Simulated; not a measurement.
Values are calculated unless marked as measured or tabulated.
Isoelectronic series with 12 electrons, each ion in its NIST ground configuration. Level of theory: scalar-relativistic Kohn-Sham, BLYP, spin-polarised, spherical densities, finite nucleus; Fermi nuclear charge, rms radius of each element as measured or else 0.836 A^(1/3) + 0.57 fm (a radial shooting solver on a logarithmic mesh with Libxc functionals). Total energies (hartree) and orbital eigenvalues (eV):

Mg: configuration [Ne] 3s2; E (hartree) -200.41782; 3s -4.5725; 2p -46.5308; 2s -79.5783
Ca8+: configuration [Ne] 3s2; E (hartree) -658.41482; 3s -178.7919; 2p -498.5587; 2s -576.5618
Ni16+: configuration [Ne] 3s2; E (hartree) -1393.83838; 3s -554.4598; 2p -1395.171; 2s -1527.295
Kr24+: configuration [Ne] 3s2; E (hartree) -2413.65427; 3s -1132.830; 2p -2737.602; 2s -2942.068
Ru32+: configuration [Ne] 3s2; E (hartree) -3728.17679; 3s -1920.889; 2p -4533.569; 2s -4842.883
Te40+: configuration [Ne] 3s2; E (hartree) -5351.38597; 3s -2928.903; 2p -6793.847; 2s -7261.103
Nd48+: configuration [Ne] 3s2; E (hartree) -7301.7175; 3s -4170.871; 2p -9532.065; 2s -10239.44
Er56+: configuration [Ne] 3s2; E (hartree) -9603.1583; 3s -5665.476; 2p -12764.78; 2s -13835.29
Os64+: configuration [Ne] 3s2; E (hartree) -12287.2692; 3s -7437.724; 2p -16511.64; 2s -18126.35
Po72+: configuration [Ne] 3s2; E (hartree) -15395.6674; 3s -9521.261; 2p -20795.59; 2s -23218.74
U80+: configuration [Ne] 3s2; E (hartree) -18983.8249; 3s -11961.91; 2p -25643.22; 2s -29259.40

Time and hardware: 11 timed runs behind this took 0.07 to 0.13 s of wall time each (median 0.08 s), on one thread (processor not recorded).
